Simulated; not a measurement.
The calcium ion Ca3+, configuration [Ne] 3s2 3p5.

All-electron calculation, scalar-relativistic Kohn-Sham, BLYP, spin-polarised, spherical densities, finite nucleus; open shells are filled with parallel spins first; Fermi nuclear charge, rms radius 3.4776 fm. Program: a radial shooting solver on a logarithmic mesh with Libxc functionals.

Energy parts (hartree):
part                       energy
total                  -678.02918
kinetic                 682.72637
electron-nucleus      -1589.04396
Hartree                 263.58661
exchange-correlation    -35.29821

Orbitals (lengths in bohr, moments of r in powers of bohr):
| orbital | occ. | eigenvalue (hartree) | <r> |
|---|---|---|---|
| 1s up | 1 | -146.5575 | 0.07684 |
| 1s down | 1 | -146.5459 | 0.07684 |
| 2s up | 1 | -16.54064 | 0.3642 |
| 2s down | 1 | -16.53116 | 0.3642 |
| 2p up | 3 | -13.62859 | 0.3274 |
| 2p down | 3 | -13.61474 | 0.3274 |
| 3s up | 1 | -2.93283 | 1.122 |
| 3s down | 1 | -2.87933 | 1.125 |
| 3p up | 3 | -2.21073 | 1.204 |
| 3p down | 2 | -2.16007 | 1.210 |

The highest occupied level is 3p down at -58.778 eV. For comparison, the ionisation energy in NIST's Atomic Spectra Database is 67.273 eV (semi-empirical). In exact Kohn-Sham theory the highest level is minus the ionisation energy, but local and semilocal functionals leave it too shallow, through self-interaction and a potential that decays too fast; potentials with the right tail come closer. Summed over all electrons, <r^2> = 12.53 bohr^2, which gives a Langevin (diamagnetic) susceptibility term of -9.92 x 10^-6 cm^3/mol. The electron density at the nucleus is 6196 e/bohr^3 (large components only). Spin moment in Bohr magnetons: 1. The spin density at the nucleus is -0.0424 e/bohr^3 (1s -0.2702, 2s 0.1038, 3s 0.1240). The density falls to 0.001 e/bohr^3 at r = 2.82 bohr.

Cost: the run behind this took 0.2 s of wall time on one thread (processor not recorded).
